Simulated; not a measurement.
Species: Th2+. Configuration: [Rn] 5f1.5 6d0.5 (fractional occupations, a model configuration).

All-electron calculation, non-relativistic Kohn-Sham, PBE, spin-unpolarised, spherical densities, point nucleus; relativity is left out, which matters for an element this heavy. Program: a radial shooting solver on a logarithmic mesh with Libxc functionals.

Energy parts (eV):
total: -662957.51
kinetic: 662820.97
electron-nucleus: -1572047.71
Hartree: 257690.39
exchange-correlation: -11421.17

Orbitals (lengths in bohr, moments of r in powers of bohr; r(90%) holds 90 % of the orbital's charge):
orbital  occ.  eigenvalue (eV)  r(90%)      <r>
1s          2        -95967.91  0.0299  0.01680
2s          2        -16565.69   0.108  0.07040
2p          6        -16013.64  0.0957  0.05938
3s          2        -4143.335   0.256   0.1756
3p          6        -3874.861   0.248   0.1666
3d         10        -3373.443   0.223   0.1445
4s          2        -1033.852   0.536   0.3765
4p          6        -911.1461   0.542   0.3765
4d         10        -682.8096   0.552   0.3740
4f         14        -367.7332   0.563   0.3638
5s          2        -229.7155    1.11   0.7867
5p          6        -183.3413    1.17   0.8234
5d         10        -103.1224    1.35   0.9271
5f        1.5         -16.9755    2.38    1.475
6s          2         -44.1097    2.51    1.768
6p          6         -31.4892    2.85    1.987
6d        0.5         -13.9858    4.18    2.807

The highest occupied level is 6d at -13.986 eV. Virial ratio -V/T = 2.00021. The density falls to 0.001 e/bohr^3 at r = 4.02 bohr. The electron density at the nucleus is 5.258e+05 e/bohr^3.

Cost: the calculation behind this took 0.2 s on one thread (processor not recorded).
